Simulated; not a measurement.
The numbers below are computed, except where a source is named.
Fm80+, configuration [Ar] 3d2 (the NIST ground configuration). Code: a radial shooting solver on a logarithmic mesh with Libxc functionals. Model: Dirac Kohn-Sham, PBE, spin-unpolarised, spherical densities, finite nucleus; open shells fill j = l - 1/2 first; Fermi nuclear charge, rms radius 5.89 fm (estimated from 0.836 A^(1/3) + 0.57 fm).

Normalised radial functions P(r) = r R(r) (large component), r in bohr:

```
   r/bohr * 3p3/2 (the largest magnitude, 3.02, reaches the edge; | marks zero)
0.0005558                             *
0.0006898                             *
0.0008561                             *
 0.001063                             *
 0.001319                             *
 0.001637                             *
 0.002031                             |*
 0.002501                             |*
 0.003104                             |*
 0.003852                             | *
 0.004781                             | *
 0.005934                             |  *
 0.007364                             |    *
  0.00914                             |     *
  0.01125                             |       *
  0.01397                             |         *
  0.01733                             |            *
  0.02151                             |              *
   0.0267                             |                *
  0.03314                             |               *
  0.04113                             |            *
  0.05063                             |      *
  0.06284                           * |
  0.07799                *            |
   0.0968       *                     |
   0.1201  *                          |
   0.1491    *                        |
   0.1851           *                 |
   0.2278                   *         |
   0.2828                         *   |
   0.3509                            *|
   0.4356                             *
```

3p3/2: eigenvalue -11406.0 eV, 1 radial node at r = 0.0602 bohr, <r> = 0.132 bohr, 90 % of the charge inside 0.197 bohr.

The calculation behind this took 0.07 s on one thread (processor not recorded).
